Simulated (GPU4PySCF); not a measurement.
GPU4PySCF job for C₆HCuF₆O₃, SMILES FC(C1[O][Cu](<-[C-]#[O+])<-[O]=C(C=1)C(F)(F)F)(F)F, multiplicity 1, PBE-D3(BJ)/def2-TZVP. 

```python
import numpy as np
import cupy as cp
from pyscf import gto, lo
from gpu4pyscf import dft
from pyscf.geomopt import geometric_solver

mol = gto.M(
    atom='''
    Cu   -0.53098910    1.28572132    1.37835598
    F     3.50558632   -0.82973707    0.45874019
    C     2.82201815   -0.41296091   -0.61777046
    F     2.96195005   -1.34312960   -1.57635750
    F     3.39295460    0.71822578   -1.05989218
    C     1.34764421   -0.15070077   -0.24266454
    C     0.35306925   -0.86000964   -0.91761394
    C    -1.00502596   -0.68599466   -0.64770464
    C    -2.02747556   -1.51826489   -1.45087400
    F    -2.85732461   -0.70559988   -2.12283798
    F    -1.45010559   -2.34059897   -2.34201022
    F    -2.76532560   -2.26998784   -0.61975173
    O    -1.54136991    0.08169781    0.18826562
    O     1.21391759    0.70816649    0.66287164
    H     0.64414866   -1.56704380   -1.67402944
    O    -1.31907070    3.22326293    3.44830756
    C    -1.01737971    2.48019027    2.65414954
    ''',
    basis='def2-TZVP',
    charge=0,
    spin=0,
    max_memory=12000,
    verbose=3,
)
mf = dft.RKS(mol, xc='pbe').density_fit(auxbasis='def2-universal-jkfit')
mf.disp = 'd3bj'
mf.grids.atom_grid = (99, 590)
mf.conv_tol = 1e-9
mf.max_cycle = 100
mf.kernel()
conv, mol_eq = geometric_solver.kernel(mf, convergence_set='GAU', maxsteps=150)
print(mol_eq.tostring(format='xyz'))
mf.reset(mol_eq)
mf.kernel()
```

Log of the run:

```
converged SCF energy = -2693.75365838025
[banner and settings of the optimiser left out]
Geometry optimization cycle 1
Cartesian coordinates (Angstrom)
 Atom        New coordinates             dX        dY        dZ
  Cu  -0.530989   1.285721   1.378356    0.000000  0.000000  0.000000
   F   3.505586  -0.829737   0.458740    0.000000  0.000000  0.000000
   C   2.822018  -0.412961  -0.617770    0.000000  0.000000  0.000000
   F   2.961950  -1.343130  -1.576358    0.000000  0.000000  0.000000
   F   3.392955   0.718226  -1.059892    0.000000 -0.000000  0.000000
   C   1.347644  -0.150701  -0.242665    0.000000  0.000000  0.000000
   C   0.353069  -0.860010  -0.917614    0.000000  0.000000  0.000000
   C  -1.005026  -0.685995  -0.647705    0.000000  0.000000  0.000000
   C  -2.027476  -1.518265  -1.450874    0.000000  0.000000  0.000000
   F  -2.857325  -0.705600  -2.122838    0.000000  0.000000  0.000000
   F  -1.450106  -2.340599  -2.342010    0.000000  0.000000  0.000000
   F  -2.765326  -2.269988  -0.619752    0.000000  0.000000  0.000000
   O  -1.541370   0.081698   0.188266    0.000000  0.000000 -0.000000
   O   1.213918   0.708166   0.662872    0.000000  0.000000  0.000000
   H   0.644149  -1.567044  -1.674029    0.000000  0.000000  0.000000
   O  -1.319071   3.223263   3.448308    0.000000 -0.000000  0.000000
   C  -1.017380   2.480190   2.654150    0.000000  0.000000  0.000000

WARN: Mole.unit (angstrom) is changed to Bohr

converged SCF energy = -2693.75365838027
--------------- DFRKS_Scanner gradients ---------------
         x                y                z
0 Cu     0.0012920914    -0.0033487738    -0.0035465703
1 F    -0.0048155664     0.0030406310    -0.0087055603
2 C     0.0051126113    -0.0003907439    -0.0008014105
3 F    -0.0003958796     0.0071819888     0.0073535516
4 F    -0.0039422319    -0.0090877416     0.0031900758
5 C    -0.0024641738     0.0074875170     0.0079792455
6 C     0.0003398211    -0.0008836943    -0.0009750900
7 C    -0.0035588178     0.0072048986     0.0077479067
8 C    -0.0039076407    -0.0024756606    -0.0023272822
9 F     0.0062201570    -0.0067709629     0.0048570728
10 F    -0.0050173427     0.0060696450     0.0066161980
11 F     0.0055100795     0.0054835780    -0.0069158560
12 O     0.0066746918    -0.0116337628    -0.0125630858
13 O     0.0032628808    -0.0124255083    -0.0131892636
14 H    -0.0018294178     0.0044423209     0.0047634907
15 O     0.0094375513    -0.0232617108    -0.0248327528
16 C    -0.0118870392     0.0293624339     0.0313468072
----------------------------------------------
cycle 1: E = -2693.75365838  dE = -2693.75  norm(grad) = 0.0702239
Step    0 : Gradient = 1.703e-02/4.457e-02 (rms/max) Energy = -2693.7536583803
Hessian Eigenvalues: 2.30000e-02 2.30000e-02 2.30000e-02 ... 7.75284e-01 8.12519e-01 1.50714e+00

Geometry optimization cycle 2
Cartesian coordinates (Angstrom)
 Atom        New coordinates             dX        dY        dZ
  Cu  -0.530507   1.283848   1.375917    0.000482 -0.001874 -0.002439
   F   3.520646  -0.826310   0.474192    0.015059  0.003427  0.015452
   C   2.837053  -0.408738  -0.614017    0.015035  0.004223  0.003754
   F   2.978197  -1.345431  -1.579558    0.016247 -0.002301 -0.003201
   F   3.407467   0.734117  -1.056319    0.014512  0.015892  0.003573
   C   1.353677  -0.148238  -0.240283    0.006033  0.002463  0.002381
   C   0.353134  -0.860702  -0.918161    0.000065 -0.000692 -0.000547
   C  -1.012381  -0.686529  -0.647919   -0.007355 -0.000534 -0.000214
   C  -2.043597  -1.521093  -1.452898   -0.016122 -0.002828 -0.002024
   F  -2.877498  -0.697622  -2.126072   -0.020173  0.007978 -0.003234
   F  -1.462235  -2.349635  -2.350197   -0.012129 -0.009036 -0.008187
   F  -2.785221  -2.274157  -0.610749   -0.019896 -0.004169  0.009003
   O  -1.549912   0.089091   0.196056   -0.008542  0.007393  0.007790
   O   1.214948   0.717571   0.672767    0.001031  0.009404  0.009896
   H   0.646941  -1.574139  -1.681475    0.002792 -0.007095 -0.007446
   O  -1.317195   3.216770   3.440534    0.001876 -0.006493 -0.007773
   C  -1.012011   2.465430   2.637819    0.005369 -0.014760 -0.016330
converged SCF energy = -2693.75565013861
--------------- DFRKS_Scanner gradients ---------------
         x                y                z
0 Cu     0.0002875729    -0.0008610173    -0.0009020574
1 F    -0.0008790630     0.0003313388    -0.0003236667
2 C     0.0034750702    -0.0006661590    -0.0009529198
3 F    -0.0004862943     0.0004926284     0.0005393910
4 F    -0.0008351129    -0.0003959645     0.0003839333
5 C     0.0001890753     0.0024925294     0.0026041883
6 C     0.0001159429    -0.0002833734    -0.0003194078
7 C    -0.0020175247     0.0019815894     0.0021958178
8 C    -0.0023644295    -0.0020025040    -0.0019373680
9 F     0.0007515241    -0.0000325928     0.0006543786
10 F     0.0000296787     0.0006123190     0.0006326175
11 F     0.0007138061     0.0006967952    -0.0000511648
[...]
0 Cu    -0.0001644875     0.0002981102     0.0003279859
1 F     0.0000770794    -0.0000484086     0.0001558917
2 C    -0.0001128148     0.0000227278     0.0000292743
3 F    -0.0000397095    -0.0000495133    -0.0000496255
4 F     0.0000574510     0.0001663528    -0.0000593869
5 C     0.0001518570    -0.0001026881    -0.0001174954
6 C    -0.0000854267     0.0002160734     0.0002275489
7 C    -0.0000385504    -0.0001510499    -0.0001576281
8 C     0.0000781738     0.0000703165     0.0000677189
9 F    -0.0001026763     0.0001256176    -0.0000767409
10 F     0.0000687914    -0.0000222733    -0.0000292772
11 F    -0.0000871468    -0.0000942379     0.0001307224
12 O     0.0000944669    -0.0000962965    -0.0001011643
13 O     0.0000172931    -0.0001117005    -0.0001109012
14 H    -0.0000027831     0.0000133410     0.0000112641
15 O    -0.0001248271     0.0003119676     0.0003486292
16 C     0.0002495656    -0.0005614362    -0.0006053634
----------------------------------------------
cycle 5: E = -2693.75580179  dE = -2.75583e-05  norm(grad) = 0.00127798
Step    4 : Displace = 5.801e-03/1.117e-02 (rms/max) Trust = 5.444e-03 (-) Grad = 3.100e-04/8.625e-04 (rms/max) E (change) = -2693.7558017860 (-2.756e-05) Quality = 1.021
Hessian Eigenvalues: 2.29959e-02 2.30000e-02 2.30000e-02 ... 7.75284e-01 8.23887e-01 1.39156e+00

Geometry optimization cycle 6
Cartesian coordinates (Angstrom)
 Atom        New coordinates             dX        dY        dZ
  Cu  -0.529841   1.279778   1.370238   -0.000503  0.000611  0.000276
   F   3.516873  -0.827194   0.475477   -0.000471 -0.000636 -0.000470
   C   2.829350  -0.407241  -0.610724   -0.000645 -0.000361 -0.000013
   F   2.970648  -1.344716  -1.577508   -0.000805 -0.000258  0.000002
   F   3.404747   0.733786  -1.054752   -0.000175 -0.000846 -0.000055
   C   1.350232  -0.146029  -0.237428   -0.000675  0.000357  0.000502
   C   0.350655  -0.857494  -0.914359   -0.000360  0.000038  0.000124
   C  -1.013424  -0.683442  -0.645196   -0.000351  0.000560  0.000445
   C  -2.040478  -1.516746  -1.449009    0.000230 -0.000030 -0.000209
   F  -2.876155  -0.696805  -2.126528    0.000350 -0.000633 -0.000703
   F  -1.458009  -2.346714  -2.346460    0.000505 -0.000029  0.000115
   F  -2.785037  -2.272667  -0.610217    0.000014 -0.000134 -0.000808
   O  -1.554550   0.093637   0.199568   -0.000533  0.000612  0.000277
   O   1.213452   0.722259   0.677686   -0.000525  0.000448  0.000436
   H   0.644581  -1.571235  -1.677527   -0.000365 -0.000041  0.000208
   O  -1.316172   3.208414   3.428413   -0.001066  0.001285  0.000517
   C  -1.009246   2.453954   2.623354   -0.000986  0.001376  0.000842
converged SCF energy = -2693.7558029304
--------------- DFRKS_Scanner gradients ---------------
         x                y                z
0 Cu    -0.0000721020     0.0000816640     0.0000964382
1 F     0.0000313354     0.0000076589    -0.0000327234
2 C    -0.0000733796    -0.0000300496    -0.0000267611
3 F     0.0000485342     0.0000315646     0.0000266974
4 F     0.0000304350    -0.0000232208    -0.0000047556
5 C     0.0000181547     0.0000536642     0.0000562228
6 C     0.0000054592    -0.0000318440    -0.0000383219
7 C    -0.0000529645     0.0000396227     0.0000430554
8 C     0.0000901609     0.0000037047    -0.0000021979
9 F    -0.0000136302    -0.0000365432    -0.0000022556
10 F    -0.0000572045     0.0000075485     0.0000092074
11 F    -0.0000124653    -0.0000088133    -0.0000329009
12 O     0.0000646254    -0.0000257461    -0.0000270089
13 O    -0.0000065808    -0.0000472865    -0.0000433183
14 H     0.0000020741    -0.0000024381    -0.0000052540
15 O     0.0000126525    -0.0000235889    -0.0000109584
16 C     0.0000209426    -0.0000088095    -0.0000131094
----------------------------------------------
cycle 6: E = -2693.75580293  dE = -1.14437e-06  norm(grad) = 0.000276836
Step    5 : Displace = 8.116e-04/1.511e-03 (rms/max) Trust = 7.700e-03 (+) Grad = 6.714e-05/1.455e-04 (rms/max) E (change) = -2693.7558029304 (-1.144e-06) Quality = 0.999
Hessian Eigenvalues: 2.29124e-02 2.29999e-02 2.30000e-02 ... 7.75285e-01 8.24207e-01 1.39432e+00

Geometry optimization cycle 7
Cartesian coordinates (Angstrom)
 Atom        New coordinates             dX        dY        dZ
  Cu  -0.530179   1.279856   1.369882   -0.000339  0.000077 -0.000356
   F   3.516113  -0.827471   0.475906   -0.000760 -0.000276  0.000429
   C   2.828874  -0.407284  -0.610367   -0.000475 -0.000042  0.000357
   F   2.969731  -1.344774  -1.577239   -0.000917 -0.000058  0.000269
   F   3.404330   0.733725  -1.054315   -0.000417 -0.000061  0.000436
   C   1.349859  -0.145844  -0.237132   -0.000373  0.000185  0.000296
   C   0.350291  -0.857272  -0.914047   -0.000364  0.000221  0.000312
   C  -1.013815  -0.683229  -0.645139   -0.000391  0.000213  0.000057
   C  -2.040744  -1.516545  -1.448974   -0.000266  0.000201  0.000035
   F  -2.876137  -0.696525  -2.126719    0.000018  0.000280 -0.000190
   F  -1.457900  -2.346592  -2.346149    0.000109  0.000122  0.000311
   F  -2.785364  -2.272276  -0.610090   -0.000326  0.000391  0.000127
   O  -1.555147   0.093927   0.199463   -0.000596  0.000290 -0.000105
   O   1.213190   0.722557   0.677930   -0.000262  0.000299  0.000244
   H   0.644287  -1.571082  -1.677108   -0.000294  0.000153  0.000418
   O  -1.317072   3.208749   3.427815   -0.000900  0.000335 -0.000598
   C  -1.009929   2.454211   2.622916   -0.000682  0.000257 -0.000438
converged SCF energy = -2693.75580308868
--------------- DFRKS_Scanner gradients ---------------
         x                y                z
0 Cu    -0.0000393128     0.0000163935     0.0000257642
1 F    -0.0000069496     0.0000056555    -0.0000038408
2 C     0.0000095641    -0.0000241219    -0.0000244992
3 F    -0.0000098447     0.0000090192     0.0000073540
4 F    -0.0000094657     0.0000041792    -0.0000037445
5 C     0.0000229280     0.0000367169     0.0000376811
6 C     0.0000152557    -0.0000219490    -0.0000288026
7 C    -0.0000310638     0.0000101160     0.0000118343
8 C     0.0000094321    -0.0000181335    -0.0000199675
9 F     0.0000059205     0.0000028294     0.0000071494
10 F     0.0000008422     0.0000124026     0.0000108102
11 F     0.0000089122     0.0000004393     0.0000056248
12 O     0.0000415072    -0.0000119814    -0.0000121381
13 O    -0.0000050751    -0.0000280577    -0.0000233053
14 H     0.0000023618    -0.0000001426    -0.0000027102
15 O     0.0000150093    -0.0000274834    -0.0000165358
16 C     0.0000058871     0.0000210713     0.0000212101
----------------------------------------------
cycle 7: E = -2693.75580309  dE = -1.58285e-07  norm(grad) = 0.000130782
Step    6 : Displace = 3.036e-04/6.376e-04 (rms/max) Trust = 1.089e-02 (+) Grad = 3.172e-05/5.739e-05 (rms/max) E (change) = -2693.7558030887 (-1.583e-07) Quality = 0.978
Hessian Eigenvalues: 2.29124e-02 2.29999e-02 2.30000e-02 ... 7.75285e-01 8.24207e-01 1.39432e+00
Converged! =D

17
XYZ from PySCF
Cu         -0.53017937        1.27985564        1.36988240
F           3.51611251       -0.82747057        0.47590609
C           2.82887429       -0.40728354       -0.61036708
F           2.96973121       -1.34477371       -1.57723857
F           3.40433005        0.73372509       -1.05431536
C           1.34985927       -0.14584435       -0.23713207
C           0.35029125       -0.85727219       -0.91404717
C          -1.01381506       -0.68322874       -0.64513864
C          -2.04074410       -1.51654537       -1.44897382
F          -2.87613675       -0.69652529       -2.12671854
F          -1.45789970       -2.34659248       -2.34614876
F          -2.78536362       -2.27227560       -0.61009033
O          -1.55514676        0.09392694        0.19946310
O           1.21319032        0.72255743        0.67792994
H           0.64428700       -1.57108180       -1.67710832
O          -1.31707202        3.20874884        3.42781452
C          -1.00992873        2.45421112        2.62291593
converged SCF energy = -2693.7558030887
```

The run converged.
